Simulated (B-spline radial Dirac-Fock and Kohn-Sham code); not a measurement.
**Auger decay of the 4p3/2 hole in Cm⁺**

System: Cm⁺, 1s2 2s2 2p6 3s2 3p6 3d10 4s2 4p6 4d10 4f14 5s2 5p6 5d10 5f6 6s2 6p6 7s2 7p1 (an excited configuration).

Input of the calculation (task.json; shells as n, l, electrons):

```json
{"items": [{
  "Z": 96,
  "q": 1,
  "cfg": [[1, 0, 2], [2, 0, 2], [2, 1, 6], [3, 0, 2], [3, 1, 6], [3, 2, 10], [4, 0, 2], [4, 1, 6], [4, 2, 10], [4, 3, 14], [5, 0, 2], [5, 1, 6], [5, 2, 10], [5, 3, 6], [6, 0, 2], [6, 1, 6], [7, 0, 2], [7, 1, 1]],
  "A": 247,
  "rrms": 5.8153,
  "do": ["binding", "quiet", "decay"],
  "holes": ["K", "L1", "L2", "L3", "M1", "M2", "M3", "M4", "M5", "N1", "N2", "N3", "N4", "N5", "N6", "N7"]
}]}
```

Run with: `python xray_run.py task.json out`

Model: one-electron (LDA, Dirac) transition rates at Dirac-Fock energies. Program: a B-spline atomic structure program. Kinetic energies are configuration averages from the vacuum level; the two-hole energies are estimated from single-hole states.

| transition | kinetic energy (eV) | width (meV) | share (%) |
| --- | --- | --- | --- |
| N3-N5O3 | 51.32 | 1420 | 16.1 |
| N3-N4O5 | 123.8 | 294 | 3.3 |
| N3-N5O4 | 165.9 | 1270 | 14.4 |
| N3-N5O5 | 177.8 | 1530 | 17.3 |
| N3-N5P1 | 248.3 | 246 | 2.8 |
| N3-N5P2 | 274.8 | 228 | 2.6 |
| N3-N5P3 | 289.3 | 214 | 2.4 |
| N3-N7O1 | 297.0 | 233 | 2.6 |
| N3-N6O3 | 433.6 | 537 | 6.1 |
| N3-N7O3 | 447.7 | 652 | 7.4 |

Coster-Kronig rates are the weakest part of this model and often come out 1.5 to 2.5 times too large. The listed channels hold 75 % of the non-radiative rate. Summed by principal shells, of 8.81 eV in all: NNO 79.3 %, NNP 11.9 %, NOO 6.1 %, NOP 1.1 %, NNQ 0.9 %, NNN 0.7 %.
